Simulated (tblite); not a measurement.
Species: C₆H₃ClF (doublet state).
Numbering: `[F:1][c:2]1[cH:3][cH:4][cH:5][c:6][c:7]1[Cl:8]` (hydrogens: H9 on C3; H10 on C4; H11 on C5)
Bond orders are those of one Lewis drawing.

Computed with GFN2-xTB (tblite), gas phase: L-BFGS steps from a force-field or distance-geometry start until the largest atomic force falls under 0.01 eV/Å.

Step 3: E = -640.6874 eV
```
atom  x, y, z in Å  |  force x, y, z in eV/Å
F1      1.9046    1.6816    0.2684   -0.217   0.138  -0.019
C2      0.9369    0.7582    0.1225    0.123   0.201   0.043
C3     -0.3953    1.1243    0.0318    0.048  -0.023  -0.002
C4     -1.3484    0.1308   -0.1134   -0.102   0.103   0.019
C5     -0.9771   -1.2097   -0.1619    0.106  -0.028  -0.017
C6      0.3480   -1.5078   -0.0664   -0.143   0.011  -0.015
C7      1.3369   -0.5833    0.0753   -0.077   0.000   0.005
Cl8     3.0035   -0.9695    0.2040    0.190  -0.088   0.004
H9     -0.6902    2.1681    0.0745    0.191  -0.212  -0.004
H10    -2.3949    0.3868   -0.1846    0.011   0.027  -0.004
H11    -1.7186   -1.9767   -0.2761   -0.131  -0.130  -0.012
```

Step 4: E = -640.6915 eV
```
atom  x, y, z in Å  |  force x, y, z in eV/Å
F1      1.8991    1.6847    0.2679   -0.111   0.202  -0.003
C2      0.9384    0.7588    0.1233    0.100   0.112   0.026
C3     -0.3928    1.1224    0.0313   -0.053  -0.062   0.000
C4     -1.3494    0.1316   -0.1124    0.008   0.080   0.010
C5     -0.9781   -1.2091   -0.1629   -0.076  -0.061  -0.019
C6      0.3442   -1.5034   -0.0664    0.076  -0.046  -0.003
C7      1.3381   -0.5824    0.0756   -0.107  -0.030   0.001
Cl8     3.0059   -0.9708    0.2039    0.145  -0.085   0.001
H9     -0.6863    2.1640    0.0745    0.165  -0.127  -0.002
H10    -2.3925    0.3863   -0.1847   -0.090   0.067  -0.007
H11    -1.7212   -1.9794   -0.2762   -0.057  -0.049  -0.004
```

Step 5: E = -640.6963 eV
```
atom  x, y, z in Å  |  force x, y, z in eV/Å
F1      1.8907    1.6933    0.2673   -0.002   0.230   0.011
C2      0.9413    0.7604    0.1248    0.032   0.009   0.003
C3     -0.3904    1.1185    0.0308   -0.046  -0.066   0.014
C4     -1.3497    0.1333   -0.1110   -0.014  -0.060  -0.023
C5     -0.9821   -1.2095   -0.1647   -0.054  -0.065   0.003
C6      0.3414   -1.4992   -0.0664    0.087  -0.088  -0.008
C7      1.3379   -0.5811    0.0762   -0.002  -0.040   0.009
Cl8     3.0115   -0.9741    0.2039    0.020  -0.062  -0.007
H9     -0.6783    2.1569    0.0745    0.101   0.027   0.002
H10    -2.3919    0.3873   -0.1850   -0.121   0.096  -0.003
H11    -1.7251   -1.9833   -0.2764   -0.003   0.020   0.000
```

Step 6: E = -640.6992 eV
```
atom  x, y, z in Å  |  force x, y, z in eV/Å
F1      1.8851    1.7032    0.2671    0.014   0.173   0.010
C2      0.9437    0.7620    0.1258   -0.001  -0.056  -0.008
C3     -0.3892    1.1149    0.0309   -0.032  -0.053   0.019
C4     -1.3509    0.1331   -0.1106   -0.032  -0.102  -0.034
C5     -0.9847   -1.2108   -0.1656   -0.016  -0.057   0.015
C6      0.3404   -1.4984   -0.0667    0.076  -0.055  -0.006
C7      1.3380   -0.5808    0.0768    0.064  -0.031   0.012
Cl8     3.0155   -0.9775    0.2037   -0.067  -0.043  -0.012
H9     -0.6711    2.1528    0.0745    0.053   0.096   0.003
H10    -2.3936    0.3898   -0.1852   -0.082   0.085   0.001
H11    -1.7279   -1.9857   -0.2765    0.023   0.044   0.000
```

Task: Estimate the geometry and energy of step 7. (The exact step hangs on the optimiser's Hessian estimate; all steps are aligned on step 6, rigid shifts and turns removed.)

Result: E = -640.7013 eV, largest force 0.105 eV/Å
```
atom  x, y, z in Å  |  force x, y, z in eV/Å
F1      1.8801    1.7145    0.2670   -0.019   0.061   0.002
C2      0.9461    0.7627    0.1265   -0.027  -0.060  -0.011
C3     -0.3886    1.1110    0.0313   -0.018  -0.021   0.016
C4     -1.3531    0.1313   -0.1110   -0.022  -0.076  -0.029
C5     -0.9863   -1.2131   -0.1661    0.035  -0.027   0.023
C6      0.3405   -1.4987   -0.0671    0.045  -0.010  -0.002
C7      1.3393   -0.5811    0.0775    0.080  -0.009   0.010
Cl8     3.0177   -0.9812    0.2033   -0.099  -0.033  -0.013
H9     -0.6639    2.1509    0.0746    0.019   0.089   0.002
H10    -2.3962    0.3934   -0.1853   -0.024   0.052   0.004
H11    -1.7301   -1.9872   -0.2767    0.030   0.033  -0.002
```

The energy changes by -0.0021 eV. The first-order estimate −F·Δx gives -0.0032 eV and the mean of the old and new forces, exact on a quadratic surface, -0.0021 eV. The step makes an angle of 55° with the force vector and moves no atom by more than 0.012 Å.

The cost below is that of the whole relaxation. Time: 0.31 s. Hardware: one thread of an Intel Xeon at 2.50 GHz, shared host with 64 logical CPUs at a one-minute load of 54.
